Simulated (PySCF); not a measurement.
# Identify the compound

An unknown has the formula C₂H₁₀BN. Its calculated NMR data are:

1H NMR (400 MHz, computed): δ 2.84 (br s, 2H), 2.83 (q, J = 8.2 Hz, 2H), 2.06 (br, 3H), 1.09 (t, J = 8.2 Hz, 3H).

13C{1H} NMR (computed): δ 50.5 (CH2), 18.2 (CH3).

Computed data (PySCF): geometry from PBE0-D3(BJ)/def2-SVP, couplings computed with B3LYP/pcJ-1 (spin–dipole term only in couplings to heteroatoms), NMR shieldings at PBE/pcSseg-2/GIAO. One conformer, relativity neglected, gas phase, fast rotation and ring inversion assumed for equivalent nuclei.

δ = σ(ref) − σ, references computed at the same level: TMS for 1H, 13C.

Q: Which of these isomers gave the spectra?
A. CC[BH2-][NH3+]
B. [BH3-][NH+](C)C
C. C[BH-](C)[NH3+]
D. [BH3-][NH2+]CC

A: D. 

1. 2 carbon signals for 2 carbons: no two carbons are equivalent.
2. Carbon types of the structure: 1 × CH2, 1 × CH3, leaving 5 H on heteroatoms.
3. δC 50.5: sp3 CH2 bonded to N; pulled downfield by the heteroatom.
4. δC 18.2: methyl carbon; aliphatic region, no heteroatom directly attached.
5. δH 2.84: hydrogen on a donor nitrogen of a Lewis adduct; exchangeable; this is the value without hydrogen bonding to other molecules.
6. δH 2.83: hydrogen on an sp3 CH2 bonded to N; its carbon carries N, hence the downfield position.
7. δH 1.09: hydrogen on a methyl carbon.
8. The protons at 2.83 and 1.09 share a coupling of 8.2 Hz (vicinal).

The others: CC[BH2-][NH3+] has carbons computed at 16.8, 14.4; [BH3-][NH+](C)C would give 1 carbon signal, not 2; C[BH-](C)[NH3+] would give 1 carbon signal, not 2.

OH and NH positions are those of a molecule without intermolecular hydrogen bonds; in solution they move with solvent, concentration and temperature, and exchange usually removes their couplings. Hydrogens on boron are broadened and split by 11B (spin 3/2, 80 %) and 10B (spin 3). Splittings below 1 Hz are ignored in the labels, and close J values are merged. Unscaled 3J(H,H) at this level run about 10 % above measured values. Shifts are as computed, not scaled to solution data. Of 1211 compounds with measured shifts, 218 miss one by over three times the rms of a fit or turn the order of signals round; such compounds aren't used in these exercises. Couplings to exchangeable protons are dropped. Vicinal H,H couplings across rotating CH2–CH2 and CH–CH2 bonds are estimated from the computed gauche and anti values for equal rotamer populations, (2 J gauche + J anti)/3.

Wall-clock times with 14 atoms in the input: B3LYP/pcJ-1 indirect spin-spin coupling, 17 s; PBE/pcSseg-2 NMR shielding (4 runs), 31 to 47 s each. They ran on one thread (processor not recorded). The times give a sense of scale, and aren't a controlled comparison.
